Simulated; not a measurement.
# Redistribution: CH3I + C2H6S → CH4S + C2H5I

Species: CH3I (methyl iodide) `CI`, singlet; C2H6S (ethanethiol) `CCS`, singlet; CH4S `CS`, singlet; C2H5I (iodoethane) `CCI`, singlet. The partners trade I for SH; both sit on C, so the bond types are kept.

Shapes, held fixed at every level: PBE0-D4/def2-TZVP. Flexible molecules stand in one conformer, not always the lowest. Programs: an electronic-structure code. The zero-point and thermal change to 298 K, harmonic and unscaled (PBE0-D4/def2-TZVP), is +0.4 kJ/mol.

**What was measured.** Tabulated heats of formation (Active Thermochemical Tables, CRC Handbook of Chemistry and Physics): CH3I +15.0 (ATcT); C2H6S -46.1 (CRC); CH4S -22.9 (CRC); C2H5I -7.1 (ATcT) kJ/mol, which give ΔH(298 K) = +1.2 kJ/mol.

```tsv
level	kind	ΔH (kJ/mol)	computed − measured	core time (all species)
SPW92/def2-TZVPP	LDA	+0.1	-1.0	9.5 s
PBE-D4/def2-TZVPP	GGA	-0.2	-1.3	17 s
r2SCAN-D4/def2-TZVPP	meta-GGA	-0.3	-1.5	28 s
BHLYP-D4/def2-TZVPP	global hybrid	-0.1	-1.3	20 s
B2PLYP/def2-TZVPP	double hybrid	-0.1	-1.2	30 s
MP2/def2-TZVPP	perturbation theory	-1.0	-2.2	–
CCSD(T)/def2-TZVPP	coupled cluster or CI	0.0	-1.1	4.4 min
```

All levels lie within 4 kJ/mol, near the uncertainty of the heats themselves, so they can't be ranked here. For atoms past krypton def2 sets carry core potentials with scalar relativity. Correlated rows may include outer-core shells of I, which these sets cover unevenly. Core time is wall time times threads, on shared x86 and Arm servers, and rough.

Time and hardware: 28 timed runs behind this (inputs of 5 to 9 atoms) took 0.4 to 51 s of wall time each (median 1.4 s), on 4 threads of various Arm Neoverse and Intel Xeon processors. Among them: PBE-D4/def2-TZVPP single point (4 runs), 0.4 to 1.7 s each; PBE0-D4/def2-TZVP vibrational analysis (4 runs), 7.5 to 51 s each. This isn't a like-for-like benchmark. The hosts were shared, and the program was a development build.
